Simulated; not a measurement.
Cd4+, 44 electrons, occupied as [Kr] 4d8.

All-electron calculation, Dirac Kohn-Sham, BLYP, spin-unpolarised, spherical densities, finite nucleus; open shells fill j = l - 1/2 first; Fermi nuclear charge, rms radius 4.6087 fm. Program: a radial shooting solver on a logarithmic mesh with Libxc functionals.

Energy parts (hartree):
| part | energy |
|---|---|
| total | -5592.18043 |
| kinetic | 5864.38524 |
| electron-nucleus | -13479.82326 |
| Hartree | 2176.80769 |
| exchange-correlation | -153.55011 |

Orbitals (lengths in bohr, moments of r in powers of bohr; r(90%) holds 90 % of the orbital's charge):
orbital	occ.	eigenvalue (hartree)	<r^4>	r(90%)	small-component weight
1s1/2	2	-976.3440	4.064e-06	0.0546	3.10e-02
2s1/2	2	-146.6444	0.0007159	0.203	6.51e-03
2p1/2	2	-136.6754	0.0004645	0.182	6.53e-03
2p3/2	4	-129.5989	0.0005389	0.189	6.25e-03
3s1/2	2	-28.96192	0.03302	0.528	1.85e-03
3p1/2	2	-24.96659	0.03246	0.527	1.79e-03
3p3/2	4	-23.70243	0.03651	0.542	1.72e-03
3d3/2	4	-16.62806	0.03237	0.526	1.60e-03
3d5/2	6	-16.37103	0.03360	0.531	1.58e-03
4s1/2	2	-5.84833	1.094	1.26	4.88e-04
4p1/2	2	-4.55225	1.463	1.36	4.33e-04
4p3/2	4	-4.32990	1.651	1.40	4.11e-04
4d3/2	4	-2.30783	4.150	1.77	2.84e-04
4d5/2	4	-2.27727	4.323	1.78	2.79e-04
5s1/2	0	-1.63526	37.36	3.05	9.92e-05
5p1/2	0	-1.32081	59.82	3.44	8.06e-05
5p3/2	0	-1.28844	65.28	3.51	7.79e-05

The highest occupied level is 4d5/2 at -61.968 eV. The electron density at the nucleus is 1.595e+05 e/bohr^3. The density falls to 0.001 e/bohr^3 at r = 2.87 bohr.

Time and hardware: the calculation behind this needed 0.16 s of wall time on one thread of Arm Neoverse N1. The host was shared with other jobs, which can slow a run.
